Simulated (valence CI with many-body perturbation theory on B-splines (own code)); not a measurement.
The numbers below are computed, except where a source is named.
**Level structure of No⁷¹⁺**

Level of theory: valence CI with perturbative core correlation (CI+MBPT): three valence electrons over a frozen Dirac-Fock core [Ar] 3d10, radial functions for each j: 11 s, 11 p, 9 d, 7 f, 5 g, 2 h, 1 i, with the one-electron correlation potential Σ1 (screened to all orders), the two-electron term Σ2, the three-electron term Σ3, Breit, model QED; selected single and double excitations, second order for the rest (own B-spline code, finite nucleus).

No measured spectrum was set against this ion. As an estimate, large intervals hold to a few tenths of a per cent, small ones and those within an open d or f shell to about a per cent.

Levels 1 to 45 of 71, with energies above the lowest level, (4s^2 4p1/2) J=1/2. "Leading %" is the weight of the configuration and term that name the level; weights of strongly mixed levels are sums over their largest components and can fall short. In the jj column 3d3/2^4 stands for four electrons in 3d with j = 3/2.

| No. | Configuration | Term | J | E (eV) | Leading % | Leading jj | g |
| --- | --- | --- | --- | --- | --- | --- | --- |
| 1 | 4s2 4p | 2P° | 1/2 | 0.0 | 100 | 4s^2 4p1/2 (100 %) | 0.649 |
| 2 | 4s 4p2 | 4P | 1/2 | 179.7 | 48 | 4s 4p1/2^2 (100 %) | 2.043 |
| 3 | 4s2 4p | 2P° | 3/2 | 559.9 | 100 | 4s^2 4p3/2 (100 %) | 1.322 |
| 4 | 4s 4p2 | 4P | 3/2 | 716.4 | 88 | 4s 4p1/2 4p3/2 (100 %) | 1.619 |
| 5 | 4s 4p2 | 2D | 5/2 | 730.6 | 64 | 4s 4p1/2 4p3/2 (99 %) | 1.328 |
| 6 | 4s 4p2 | 2D | 3/2 | 748.4 | 55 | 4s 4p1/2 4p3/2 (95 %) | 1.011 |
| 7 | 4s 4p2 | 2P | 1/2 | 751.2 | 68 | 4s 4p1/2 4p3/2 (100 %) | 1.297 |
| 8 | 4s2 4d | 2D | 3/2 | 827.7 | 95 | 4s^2 4d3/2 (95 %) | 0.799 |
| 9 | 4p3 | 2P° | 3/2 | 927.0 | 46 | 4p1/2^2 4p3/2 (94 %) | 1.308 |
| 10 | 4s2 4d | 2D | 5/2 | 933.6 | 99 | 4s^2 4d5/2 (99 %) | 1.192 |
| 11 | 4s 4p 4d | 4F° | 3/2 | 970.6 | 76 | 4s 4p1/2 4d3/2 (98 %) | 0.513 |
| 12 | 4s 4p 4d | 4F° | 5/2 | 984.2 | 39 | 4s 4p1/2 4d3/2 (99 %) | 1.012 |
| 13 | 4s 4p 4d | 4D° | 1/2 | 1004.8 | 53 | 4s 4p1/2 4d3/2 (100 %) | 0.421 |
| 14 | 4s 4p 4d | 2P° | 3/2 | 1009.0 | 31 | 4s 4p1/2 4d3/2 (96 %) | 1.240 |
| 15 | 4s 4p 4d | 4P° | 5/2 | 1092.0 | 39 | 4s 4p1/2 4d5/2 (100 %) | 1.355 |
| 16 | 4s 4p 4d | 2F° | 7/2 | 1103.1 | 40 | 4s 4p1/2 4d5/2 (99 %) | 1.230 |
| 17 | 4s 4p 4d | 2F° | 5/2 | 1112.3 | 51 | 4s 4p1/2 4d5/2 (99 %) | 1.032 |
| 18 | 4s 4p 4d | 2P° | 3/2 | 1114.7 | 39 | 4s 4p1/2 4d5/2 (97 %) | 1.117 |
| 19 | 4p2 4d | 2D | 3/2 | 1176.1 | 43 | 4p1/2^2 4d3/2 (99 %) | 0.782 |
| 20 | 4s2 4f | 2F° | 5/2 | 1203.6 | 99 | 4s^2 4f5/2 (99 %) | 0.848 |
| 21 | 4s2 4f | 2F° | 7/2 | 1238.7 | 98 | 4s^2 4f7/2 (98 %) | 1.135 |
| 22 | 4s 4p2 | 4P | 5/2 | 1283.6 | 64 | 4s 4p3/2^2 (99 %) | 1.443 |
| 23 | 4p2 4d | 2D | 5/2 | 1295.4 | 35 | 4p1/2^2 4d5/2 (97 %) | 1.188 |
| 24 | 4s 4p2 | 2S | 1/2 | 1310.3 | 67 | 4s 4p3/2^2 (100 %) | 1.957 |
| 25 | 4s 4p2 | 2P | 3/2 | 1314.8 | 58 | 4s 4p3/2^2 (99 %) | 1.189 |
| 26 | 4s 4p 4f | 4G | 5/2 | 1360.4 | 67 | 4s 4p1/2 4f5/2 (99 %) | 0.699 |
| 27 | 4s 4p 4f | 4G | 7/2 | 1372.0 | 38 | 4s 4p1/2 4f5/2 (98 %) | 0.992 |
| 28 | 4s 4p 4f | 2D | 5/2 | 1379.4 | 30 | 4s 4p1/2 4f5/2 (98 %) | 1.061 |
| 29 | 4s 4p 4f | 4F | 3/2 | 1380.1 | 48 | 4s 4p1/2 4f5/2 (99 %) | 0.649 |
| 30 | 4s 4p 4f | 4D | 7/2 | 1398.0 | 38 | 4s 4p1/2 4f7/2 (99 %) | 1.220 |
| 31 | 4s 4p 4f | 2G | 9/2 | 1409.8 | 41 | 4s 4p1/2 4f7/2 (100 %) | 1.179 |
| 32 | 4s 4p 4f | 2G | 7/2 | 1413.6 | 44 | 4s 4p1/2 4f7/2 (99 %) | 1.052 |
| 33 | 4s 4p 4f | 2D | 5/2 | 1416.1 | 42 | 4s 4p1/2 4f7/2 (96 %) | 1.064 |
| 34 | 4p3 | 4S° | 3/2 | 1479.7 | 54 | 4p1/2 4p3/2^2 (98 %) | 1.446 |
| 35 | 4p3 | 2D° | 5/2 | 1481.5 | 91 | 4p1/2 4p3/2^2 (91 %) | 1.181 |
| 36 | 4p3 | 2P° | 1/2 | 1494.6 | 94 | 4p1/2 4p3/2^2 (94 %) | 0.655 |
| 37 | 4s 4p 4d | 4D° | 3/2 | 1544.0 | 45 | 4s 4p3/2 4d3/2 (100 %) | 1.273 |
| 38 | 4s 4p 4d | 4P° | 1/2 | 1544.4 | 83 | 4s 4p3/2 4d3/2 (99 %) | 2.209 |
| 39 | 4s 4p 4d | 4D° | 5/2 | 1545.0 | 43 | 4s 4p3/2 4d3/2 (95 %) | 1.221 |
| 40 | 4s 4p 4d | 2F° | 7/2 | 1551.2 | 43 | 4s 4p3/2 4d3/2 (98 %) | 1.211 |
| 41 | 4p2 4f | 2F° | 5/2 | 1563.6 | 41 | 4p1/2^2 4f5/2 (99 %) | 0.846 |
| 42 | 4s 4p 4d | 2D° | 3/2 | 1570.4 | 60 | 4s 4p3/2 4d3/2 (96 %) | 0.980 |
| 43 | 4s 4p 4d | 2F° | 5/2 | 1577.2 | 64 | 4s 4p3/2 4d3/2 (96 %) | 0.954 |
| 44 | 4s 4p 4d | 2P° | 1/2 | 1579.3 | 69 | 4s 4p3/2 4d3/2 (95 %) | 0.582 |
| 45 | 4p2 4f | 2F° | 7/2 | 1601.0 | 37 | 4p1/2^2 4f7/2 (99 %) | 1.134 |

The ionisation energy to 4s2 1S_0 of the next ion comes out as 5853.9 eV (NIST: 5850 ± 60 eV (theoretical)). All 71 levels together are meant to be complete up to 1881.7 eV.

Time and hardware: the calculation behind this needed 2 min on one thread of Arm Neoverse V1. The host was shared, so the time is rough.
